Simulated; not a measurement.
The same ligand exchange along the group B, Al, Ga, In.

Program: an electronic-structure code. Geometries: PBE0-D4/def2-TZVP. ΔE: electronic, gas phase. CBS: MP2 limit from def2 TZ/QZ plus the TZ coupled-cluster correction, frozen cores. This one scheme is used for every species. DFT in def2-TZVPP. def2 core potentials past Kr. For Ga, In outer-core shells are correlated without core-valence functions, which leaves a few kJ/mol of doubt a bond. Scalar relativity is left out up to krypton. One conformer a species, not always the lowest.

```json
{"reaction": "`CB(C)O` + H–F → `CB(C)F` + H₂O", "CCSD/CBS(def2) (eV)": "-0.13", "PBE-D4 (eV)": "-0.12", "CCSD(T)/CBS(def2) (eV)": "-0.12"}
{"reaction": "`[CH3][Al]([CH3])[OH]` + H–F → `[CH3][Al]([CH3])[F]` + H₂O", "CCSD/CBS(def2) (eV)": "-0.57", "PBE-D4 (eV)": "-0.54", "CCSD(T)/CBS(def2) (eV)": "-0.56"}
{"reaction": "`[CH3][Ga]([CH3])[OH]` + H–F → `[CH3][Ga]([CH3])[F]` + H₂O", "CCSD/CBS(def2) (eV)": "-0.37", "PBE-D4 (eV)": "-0.40", "CCSD(T)/CBS(def2) (eV)": "-0.35"}
{"reaction": "`[CH3][In]([CH3])[OH]` + H–F → `[CH3][In]([CH3])[F]` + H₂O", "CCSD/CBS(def2) (eV)": "-0.46", "PBE-D4 (eV)": "-0.49", "CCSD(T)/CBS(def2) (eV)": "-0.44"}
```

Largest T1 diagnostic: 0.014, for `[CH3][In]([CH3])[OH]`.

Wall times of runs on species here (2 to 11 atoms): PBE-D4/def2-TZVPP single point (10 runs), 0.2 to 5.5 s each; PBE0-D4/def2-TZVP vibrational analysis (10 runs), 0.8 s to 4.7 min each. They ran on 2 to 4 threads of Arm Neoverse V2 (where recorded). Some hosts were shared, so the times are rough. The program was a development build.
